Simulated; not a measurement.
Program: an electronic-structure code. Geometries: PBE0-D4/def2-TZVP. ΔE: electronic, gas phase. CCSD(T)/CBS adds triple-zeta CCSD(T) − MP2 to the extrapolated MP2 energy (def2 sets, frozen cores). This one scheme is used for every species. DFT in def2-TZVPP. B3LYP here is the variant with VWN-RPA as its local correlation; programs differ in this. HSE06 is defined as in plane-wave codes. Elements past krypton have def2 core potentials. For Sn outer-core shells are correlated without core-valence functions, which leaves a few kJ/mol of doubt a bond.

Consider the formal exchange of groups at the Si–C bond: `C[SiH](Cl)[SnH3]` + CH₃OH → `Cl[SiH2][SnH3]` + `COC`.

`C[SiH](Cl)[SnH3]`:

Z-matrix (Å, degrees):
```
C
Si 1 1.864
H 1 1.094 2 110.0
H 1 1.092 2 110.4 3 119.7
H 1 1.092 2 110.9 3 -120.0
Cl 2 2.072 1 108.8 3 -178.0
Sn 2 2.566 1 113.0 3 62.4
H 2 1.487 1 110.2 3 -61.7
H 7 1.708 2 110.2 1 58.4
H 7 1.711 2 110.7 1 -61.0
H 7 1.706 2 110.9 1 178.7
```

CH₃OH:

Cartesian coordinates in Å:
```
C -0.224 0.201 -0.191
O 0.632 -0.130 0.879
H -0.607 1.203 0.005
H -1.080 -0.481 -0.268
H 0.299 0.218 -1.155
H 0.980 -1.011 0.729
```

`Cl[SiH2][SnH3]`:

Cartesian coordinates in Å:
```
Cl -0.899 -2.504 0.519
Si -0.133 -0.672 1.082
Sn 0.187 0.788 -1.000
H -1.089 -0.061 2.039
H 1.152 -0.919 1.783
H -1.306 1.010 -1.792
H 0.807 2.317 -0.558
H 1.283 0.042 -2.073
```

`COC`:

Cartesian coordinates in Å:
```
C 0.333 0.694 0.869
O 0.245 -0.642 0.466
C -0.304 -0.769 -0.815
H 0.973 1.280 0.194
H 0.767 0.711 1.869
H -0.657 1.172 0.904
H 0.307 -0.254 -1.570
H -0.340 -1.832 -1.056
H -1.323 -0.359 -0.860
```

| level | ΔE (kcal/mol) | difference from CCSD(T)/CBS |
| --- | --- | --- |
| ωB97X-V | 19.4 | -2.1 |
| B2PLYP | 19.7 | -1.8 |
| PBE-QIDH | 21.1 | -0.4 |
| BLYP | 18.0 | -3.5 |
| PBE0 | 20.2 | -1.3 |
| B3LYP | 18.5 | -3.0 |
| r2SCAN0 | 20.8 | -0.7 |
| HSE06 | 20.2 | -1.3 |
| BHLYP | 18.5 | -3.0 |
| CAM-B3LYP | 18.4 | -3.1 |
| CCSD(T)/def2-SVP | 16.0 | -5.5 |
| MP2/def2-TZVPP | 22.1 | 0.6 |
| CCSD/def2-TZVPP | 20.1 | -1.4 |
| CCSD(T)/def2-TZVPP | 20.3 | -1.2 |
| HF/CBS(def2) | 17.0 | -4.5 |
| MP2/CBS(def2) | 23.3 | 1.8 |
| CCSD(T)/CBS | 21.5 | 0 |

Largest T1 diagnostic among the species: 0.012.

At CCSD(T), def2-SVP lies −5.5 kcal/mol from the extrapolated value and def2-TZVPP −1.2 kcal/mol. In def2-TZVPP, CCSD(T) changes the Hartree–Fock value by +3.3 kcal/mol (the triples alone add +0.3 kcal/mol) and MP2 changes it by +5.1 kcal/mol. Leaving LDA and LC-ωPBE aside and taking each functional with its dispersion term where it has one, the values, not all of them listed here, spread over 1.9 kcal/mol, from CAM-B3LYP-D4 to PBE-QIDH.

CCSD(T)/CBS has its own doubt, a few kJ/mol and more with outer-core shells, so smaller differences from it don't rank the levels.

Wall-clock times of runs on species here (6 to 11 atoms): CCSD(T)/def2-SVP single point (4 runs), 0.55 to 7 s each; CAM-B3LYP-D4/def2-TZVPP single point (4 runs), 1.2 to 4.7 s each; LC-wPBE/def2-TZVPP single point (3 runs), 1.1 to 3.3 s each; wB97X-V/def2-TZVPP single point (4 runs), 3 to 11 s each; PBE0-D4/def2-TZVP relaxation (4 runs), 6 to 37 s each; PBE0-D4/def2-TZVP vibrational analysis (4 runs), 29 s to 3.2 min each. They ran on 2 to 4 threads of Arm Neoverse V1 (where recorded). Some hosts were shared with other jobs. The program was a development build.
